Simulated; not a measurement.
Reactions of C$_{2}$H$_{3}$ClFNSi (`C[Si](F)(Cl)C#N`).

Computed with an electronic-structure code on PBE0-D4/def2-TZVP structures; ΔE is electronic, products minus reactants. CCSD(T)/CBS adds triple-zeta CCSD(T) − MP2 to the extrapolated MP2 energy (def2 sets, frozen cores). This one scheme is used for every species, atoms too. Functionals use def2-TZVPP. Open shells (•) are unrestricted, without spin–orbit coupling. Spin–orbit coupling would lower the free atoms: a little for F. For Sc outer-core shells are correlated without core-valence functions, so the limit isn't a true one: a few kJ/mol of doubt a bond, and 10 to 20 or more in all where bonds break to atoms. Scalar relativity is left out up to krypton. Each species was taken in one conformer, which may not be the lowest.

| reaction | PBE-D4 (eV) | ωB97X-V (eV) | HF/CBS(def2) (eV) | MP2/CBS(def2) (eV) |
| --- | --- | --- | --- | --- |
| `C[Si](F)(Cl)C#N` + `CCO` → `CCO[Si](C)(F)Cl` + `C#N` | -0.81 | -0.92 | -0.99 | -0.92 |
| `C[Si](F)(Cl)C#N` + `N=C(N)S` → `CSC(=N)N` + `N#C[SiH](F)Cl` | 0.69 | 0.71 | 0.70 | 0.69 |
| `C[Si](F)(Cl)C#N` + `CC(=O)O[Si](F)(OC(C)=O)OC(C)=O` → `C[Si](F)(F)C#N` + `CC(=O)O[Si](Cl)(OC(C)=O)OC(C)=O` | 0.04 | 0.04 | 0.09 | 0.02 |
| `C[Si](F)(Cl)C#N` → F• + `C[Si](Cl)C#N`• | 6.69 | 6.82 | 5.21 | 7.35 |
| `C[Si](F)(Cl)C#N` + `[CH3][Sc]([F])[F]` → `C[Si](C)(F)C#N` + `[F][Sc]([F])[Cl]` | -1.50 | -1.54 | -1.66 | -1.47 |

(1) Give the CCSD(T)/CBS values in the same order. (An estimate is asked.)

Largest T1 diagnostic: 0.018, for `C[Si](Cl)C#N`•.

## Answers

(1) The program gave: -0.93, 0.70, 0.03, 6.93, -1.48 eV.

Wall times of runs on species here (3 to 23 atoms): PBE-D4/def2-TZVPP single point (14 runs), 0.35 to 4.2 s each on 2 to 11 threads, plus one NVIDIA H100 GPU for 3 of the runs; PBE0-D4/def2-TZVP vibrational analysis (10 runs), 3.6 s to 3.7 min each on 2 to 4 threads, plus one NVIDIA H100 GPU for one of the runs. They ran on various AMD EPYC, Arm Neoverse and Intel Xeon processors (where recorded). Some hosts and some GPUs were shared, and the program was a development build.
